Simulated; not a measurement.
Reactions of `[BH2][AlH][BH]O`.

Gas-phase electronic energies from the program, PBE0-D4/def2-TZVP geometries. CBS: MP2 limit from def2 TZ/QZ plus the TZ coupled-cluster correction, frozen cores. This one scheme is used for every species. Double bonds are as drawn, so ΔE can hold a change between cis and trans. For Ge outer-core shells are correlated without core-valence functions, which leaves a few kJ/mol of doubt a bond. Scalar relativity is left out up to krypton. Each species was taken in one conformer, which may not be the lowest.

**Question.** Order these by ΔE at CCSD(T)/CBS, lowest first. (Best estimate.)
A. `[BH2][AlH][BH]O` + `CSCF` → `[BH2][AlH][S]C` + `OBCF`
B. `[BH2][AlH][BH]O` + `O/[C]([AlH2])=C\Cl` → `OB/[C]([AlH2])=C\Cl` + `[BH2][AlH][OH]`
C. `[BH2][AlH][BH]O` + `OC(F)[SiH3]` → `OBC(F)[SiH3]` + `[BH2][AlH][OH]`
D. `[BH2][AlH][BH]O` + `[SiH3]NCS` → `OBNCS` + `[BH2][AlH][SiH3]`
E. `[BH2][AlH][BH]O` + `CC(N)F` → `BNC(C)F` + `O[BH][AlH2]`
F. `[BH2][AlH][BH]O` + `C=CF` → `C=C(F)BO` + `[BH2][AlH2]`
G. `[BH2][AlH][BH]O` + `C[S][GeH3]` → `O[BH][GeH3]` + `[BH2][AlH][S]C`
H. `[BH2][AlH][BH]O` + `CCO[SiH2]C` → `[BH2][AlH][O][SiH2]C` + `CCBO`

**Answer.** H (-282.8 kJ/mol), B (-265.7 kJ/mol), C (-245.5 kJ/mol), A (-182.7 kJ/mol), E (-166.1 kJ/mol), D (-119.5 kJ/mol), G (-100.0 kJ/mol), F (-67.3 kJ/mol).

Largest T1 diagnostic: 0.014, for `[BH2][AlH][BH]O`.

Wall-clock times of runs on species here (6 to 15 atoms): PBE0-D4/def2-TZVP relaxation (23 runs), 3.6 s to 1.7 min each on 2 to 4 threads, plus one NVIDIA H100 GPU for one of the runs; PBE0-D4/def2-TZVP vibrational analysis (16 runs), 16 s to 4 min each on 2 to 4 threads. They ran on various AMD EPYC, Arm Neoverse and Intel Xeon processors (where recorded). Some hosts and some GPUs were shared, and the program was a development build.
